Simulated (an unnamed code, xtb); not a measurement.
One start relaxed at several levels (xtb for GFN2-xTB, else the unnamed code in def2-TZVP; the unnamed code runs restricted): GeF3(OH), start shape: square planar, trans F/F, F/O.

```xyz
6

Ge    -0.4069    -0.0304    -0.0013
F     -0.4967     1.2217    -1.1505
F     -2.0230     0.2629     0.4445
F     -0.3171    -1.2824     1.1480
O      1.2914    -0.3385    -0.4697
H      1.9523     0.1668     0.0291
```
Charge 0, spin multiplicity 1.

The start has about Cs symmetry, which a relaxation tends to keep; saddle points are then followed down their imaginary modes, and whether a run stops on one can hang on numerical noise. Bonds are judged by distance (1.2 times the sum of covalent radii, 1.32 for bridging hydrogen, 1.5 where pieces are held stiffly; atoms across a flat four-ring of two O, N, S or halogen bridges, and doubly bridged s-block atoms, are not joined).

| level | first stationary point | lowering from it (kcal/mol) | final structure | point group | F–Ge bonds (Å) | Ge–O bonds (Å) | O–H bonds (Å) | lowest mode (cm⁻¹) | rough cost (core-s, shared machine) |
|---|---|---|---|---|---|---|---|---|---|
| GFN2-xTB | minimum | 0.0 | same bonds, tetrahedral | Cs | 1.673 to 1.692 | 1.676 | 0.960 | 101 | - |
| PBE | first-order saddle, 63i cm⁻¹ | 0.1 | same bonds, tetrahedral | Cs | 1.719 to 1.729 | 1.755 | 0.974 | 70 | 300 |
| B3LYP (VWN5) | first-order saddle, 80i cm⁻¹ | 0.1 | same bonds, tetrahedral | Cs | 1.705 to 1.714 | 1.739 | 0.965 | 81 | 700 |
